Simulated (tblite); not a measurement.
Input of a run (GFN2-xTB geometry optimisation, gas phase (tblite 0.8.0)), started from a force field or distance geometry:
```
{"job": {"kind": "relax", "xc": "GFN2-xTB", "basis": "xTB"}, "charge": 0, "multiplicity": 2}
F      0.165800     2.917600     0.606800
C     -0.262400     1.688700     1.025100
Si     0.187200     0.302000    -0.119700
P      1.759900    -1.010400     0.652800
C     -1.262200    -0.781200    -0.566100
F     -0.932100    -2.112500    -0.410000
F     -1.549900    -0.570000    -1.911100
F     -2.345700    -0.511400     0.248000
H     -1.315000     1.684900     1.322800
H      0.682200     0.896000    -1.355700
H      3.037200    -0.364900     0.760000
H      1.836400    -2.139400    -0.278800
```

Output (eV, eV/Å):
```
step      E/eV     max force
  0    -799.27274    2.700
  1    -799.57978    1.542
  2    -799.90220    1.657
  3    -800.09035    1.247
  4    -800.21525    0.806
  5    -800.25402    0.546
  6    -800.29079    0.380
  7    -800.30651    0.364
  8    -800.32251    0.283
  9    -800.33332    0.306
 10    -800.34295    0.246
 11    -800.35199    0.264
 12    -800.35993    0.241
 13    -800.36511    0.206
 14    -800.36912    0.176
 15    -800.37260    0.181
 16    -800.37513    0.123
 17    -800.37715    0.108
 18    -800.37895    0.186
 19    -800.38081    0.209
 20    -800.38296    0.165
 21    -800.38514    0.160
 22    -800.38682    0.125
 23    -800.38808    0.108
 24    -800.38911    0.101
 25    -800.38981    0.058
 26    -800.39023    0.055
 27    -800.39056    0.052
 28    -800.39097    0.081
 29    -800.39176    0.113
 30    -800.39314    0.134
 31    -800.39495    0.113
 32    -800.39625    0.082
 33    -800.39682    0.046
 34    -800.39708    0.045
 35    -800.39737    0.054
 36    -800.39786    0.063
 37    -800.39843    0.063
 38    -800.39881    0.033
 39    -800.39900    0.037
 40    -800.39916    0.042
 41    -800.39938    0.051
 42    -800.39982    0.054
 43    -800.40035    0.054
 44    -800.40088    0.063
 45    -800.40137    0.055
 46    -800.40183    0.046
 47    -800.40213    0.048
 48    -800.40234    0.045
 49    -800.40258    0.046
 50    -800.40301    0.048
 51    -800.40347    0.054
 52    -800.40391    0.047
 53    -800.40415    0.044
 54    -800.40425    0.017
 55    -800.40429    0.016
 56    -800.40430    0.014
 57    -800.40432    0.010
 58    -800.40433    0.011
 59    -800.40436    0.016
 60    -800.40439    0.016
 61    -800.40443    0.021
 62    -800.40449    0.023
 63    -800.40455    0.021
 64    -800.40462    0.021
 65    -800.40467    0.015
 66    -800.40470    0.015
 67    -800.40473    0.014
 68    -800.40476    0.016
 69    -800.40479    0.016
 70    -800.40482    0.011
 71    -800.40483    0.010
 72    -800.40485    0.009
```

Task: Summarise the run.

Result: The energy falls by 109.2 kJ/mol over 72 L-BFGS steps, the largest force on an atom goes from 2.70 to 0.009 eV/Å, and the atoms move by 0.268 Å rms after alignment. The bond that changes most is Si3–C5 (ends: silicon bonded to 2 C, P and H; carbon bonded to 3 F and Si), which lengthens by 0.084 Å. Bonds longer at the end by more than 0.005 Å: 3 of 11; shorter: 8. Among the angles that change most is Si3–P4–H11, from 113.3° to 94.9°. Among the dihedrals that turn most is F1–C2–Si3–H10, from -11° to -62°. The energy never rose by more than 1e-5 eV on the way. The first step brought 27 % of the lowering.

Task: What are the final bond lengths?

Result: F1–C2 1.337 Å, C2–Si3 1.845 Å, Si3–P4 2.252 Å, Si3–C5 1.948 Å, C5–F6 1.351 Å, C5–F7 1.345 Å, C5–F8 1.346 Å, C2–H9 1.081 Å, Si3–H10 1.469 Å, P4–H11 1.389 Å, P4–H12 1.391 Å. Numbering counts from 1 in the input's order; the species is `F[CH][Si@@H](P)C(F)(F)F` [radical].

Its lowest GFN2-xTB frequency is 11 cm⁻¹, too small to tell a flat minimum from a shallow saddle. 3 starts were optimised and ended at 0.00, 0.07 and 0.19 kcal/mol (GFN2-xTB); the lowest of these is shown.

One conformer stands for the species.

The numbers are calculated, not measured.

Wall time of the runs with 12 atoms in the input: GFN2-xTB harmonic vibrations run, 0.44 s; GFN2-xTB geometry optimisation, 0.52 s. They ran on one thread of Arm Neoverse V1. Each time covers all that its run computed. The hosts were shared with other jobs, which can slow a run.
